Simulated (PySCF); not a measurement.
C4H6GeO.
Structure used (PBE0-D3(BJ)/def2-SVP), in Å, numbered top down from 1:
```
atom  x, y, z in Å
Ge1    2.1101    0.0671   -0.0844
C2     0.1876    0.0217    0.1063
C3    -0.6405    0.1331    1.1924
C4    -1.9771    0.0154    0.7029
C5    -1.8617   -0.1553   -0.6446
O6    -0.5677   -0.1536   -1.0115
H7     2.5314    1.2317   -0.9971
H8     2.6202   -1.2514   -0.6910
H9     2.6952    0.2622    1.3231
H10   -0.3269    0.2815    2.2240
H11   -2.9010    0.0533    1.2760
H12   -2.5879   -0.2866   -1.4431
```

Computed with core-valence-separated Tamm–Dancoff BHandHLYP/aug-pcX-1 (pcseg-1 on H, def2-SVPD on Ge) in PySCF, non-relativistic, gas phase, PBE0-D3(BJ)/def2-SVP geometry. The energies are unshifted.

(1) What does the C 1s absorption edge look like?

(2) What does the O 1s absorption edge look like?

Answers

(1) 
```csv
E (eV),f,core hole on,main final orbital,polarisation
283.44,0.0512,C3,LUMO+1 (54 %),normal to the local trigonal plane
283.68,0.0596,C4,LUMO+1 (40 %),normal to the local trigonal plane
284.20,0.0566,C2,LUMO+1 (68 %),normal to the local trigonal plane
284.29,0.0663,C5,LUMO+1 (63 %),normal to the local trigonal plane
285.84,0.0137,C4,LUMO (48 %),in the local trigonal plane
285.91,0.0164,C3,LUMO (55 %),in the local trigonal plane
285.93,0.0087,C4,LUMO+1 (52 %),normal to the local trigonal plane
286.29,0.0076,C3,LUMO+10 (44 %),normal to the local trigonal plane
286.97,0.0006,C4,LUMO+2 (52 %),–
287.02,0.0341,C2,LUMO+4 (52 %),in the local trigonal plane
287.12,0.0009,C3,LUMO+2 (58 %),–
287.13,0.0013,C4,LUMO+3 (44 %),in the local trigonal plane
287.22,0.0061,C3,LUMO (33 %),in the local trigonal plane
287.24,0.0186,C5,LUMO (42 %),in the local trigonal plane
287.42,0.0030,C3,"LUMO+4/LUMO+7 (2 roots, f summed)",mixed
287.44,0.0029,C4,LUMO+7 (64 %),normal to the local trigonal plane
287.60,0.0112,C2,LUMO (34 %),in the local trigonal plane
287.64,0.0022,C4,LUMO+4 (32 %),in the local trigonal plane
```

The first line with a tenth or more of the strongest one's intensity is at 283.44 eV (f = 0.051), with the hole on C3 (aromatic CH carbon), polarised normal to the local trigonal plane: a 1s→π* resonance. The strongest listed is at 284.29 eV (f = 0.066; C5, 1s→π*).

(2) 
```tsv
E (eV)	f	core hole on	main final orbital
532.68	0.0321	O6	LUMO+1 (85 %)
535.51	0.0008	O6	LUMO (51 %)
536.21	0.0076	O6	LUMO+2 (32 %)
536.50	0.0191	O6	LUMO+2 (41 %)
536.57	0.0012	O6	LUMO (32 %)
536.63	0.0000	O6	LUMO+10 (69 %)
536.75	0.0034	O6	LUMO+3 (39 %)
```

The first line with a tenth or more of the strongest one's intensity is at 532.68 eV (f = 0.032), with the hole on O6 (furan-type oxygen). It is also the strongest listed.

Roots within 0.03 eV whose holes lie on the same, on equivalent or on shared atoms are summed into one line, and the highest roots are left out, as the search may have cut off their partners. Final orbitals are the ground state's empty Kohn–Sham orbitals. A dash: too weak, shared between unlike atoms, or no plane or axis to refer to.

What is the summed oscillator strength of the listed C K lines, and their intensity-weighted mean energy?

Σf = 0.361 over 18 lines from 283.44 to 287.64 eV; the weighted mean is 284.92 eV. The strongest line holds 18 % of the sum.

The ionisation thresholds weren't computed; near and above them a finite basis only mimics Rydberg series and continuum. Relativistic effects, spin–orbit coupling among them, are left out although an element past zinc is present.

Time and hardware: the PySCF run behind this (12 atoms in its input) took 32 s of wall time on one thread (processor not recorded).
